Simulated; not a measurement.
The same group exchange along the group F, Cl, I.

Program: an electronic-structure code. Geometries: PBE0-D4/def2-TZVP. ΔE: electronic, gas phase. CCSD(T)/CBS is the MP2 limit (def2-TZVPP, def2-QZVPP) plus CCSD(T) − MP2 in def2-TZVPP, frozen cores. This one scheme is used for every species. DFT in def2-TZVPP. def2 core potentials past Kr. For I, Te outer-core shells are correlated without core-valence functions, which leaves a few kJ/mol of doubt a bond. One conformer a species, not always the lowest.

```json
{"reaction": "`FC[TeH]` + `C=CC=C` → `C=CC(=C)[TeH]` + `CF`", "PBE-D4 (kcal/mol)": "-0.5", "ωB97M-V (kcal/mol)": "-0.7", "CCSD(T)/CBS(def2) (kcal/mol)": "-2.3"}
{"reaction": "`ClC[TeH]` + `C=CC=C` → `C=CC(=C)[TeH]` + `CCl`", "PBE-D4 (kcal/mol)": "-3.6", "ωB97M-V (kcal/mol)": "-3.1", "CCSD(T)/CBS(def2) (kcal/mol)": "-3.7"}
{"reaction": "`[TeH]CI` + `C=CC=C` → `C=CC(=C)[TeH]` + `CI`", "PBE-D4 (kcal/mol)": "-2.7", "ωB97M-V (kcal/mol)": "-2.7", "CCSD(T)/CBS(def2) (kcal/mol)": "-2.7"}
```

Largest T1 diagnostic: 0.012, for `C=CC(=C)[TeH]`.

Wall times of runs on species here: PBE0-D4/def2-TZVP vibrational analysis (7 runs), 7.5 s to 2.1 min each. They ran on 2 to 4 threads of various AMD EPYC, Arm Neoverse and Intel Xeon processors (where recorded). Some shared hosts; development build.
